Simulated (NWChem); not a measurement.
|  | SMILES | formula | geometry optimised at |
|---|---|---|---|
| A | C#CB(C)Cl | C3H4BCl | PBE0/def2-SVP |
| B | B([SiH3])O | BSiH5O | PBE0/def2-SVP |
| C | BP | BPH4 | PBE0/def2-SVP |
| D | [CH3][Ga]([CH3])[F] | C2H6FGa | PBE-D3(BJ)/def2-SVP |

Rank by dipole moment, lowest first, as NWChem gives it at HCTH/407/6-31G*. Flexible species stand in one conformer each, which need not be the lowest.

C (0.96 D), B (1.38 D), A (1.82 D), D (2.59 D)
